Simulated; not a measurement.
These are the eigenvalues of the occupied orbitals of an atom or ion with whole-number occupations (eV). Method: scalar-relativistic Kohn-Sham, SCAN, spin-polarised, spherical densities, finite nucleus; meta-GGA in the generalised Kohn-Sham scheme; Fermi nuclear charge, rms radius of each element as measured or else 0.836 A^(1/3) + 0.57 fm; computed with a radial shooting solver on a logarithmic mesh with Libxc functionals.

1s up: -168086.6
1s down: -168040.6
2s up: -42685.77
2s down: -42600.41
2p up: -36471.67

Which element is it, and in what charge state? The configuration may be excited. Open shells, if any, are filled with parallel spins first.

Answer. Z = 103, lawrencium, charge +98: Lr98+ in [He] 2s2 2p1. The list shows which subshells hold electrons but not how many an open one holds; the 1s level, -6177.1 hartree, gives Z - s = 111.1 by -(Z - s)^2/2, which with screening and relativity narrows Z to a few neighbours, and the depths of the outer levels then fix element, charge and occupations together.

Time and hardware: the run behind this needed 0.1 s on one thread (processor not recorded).
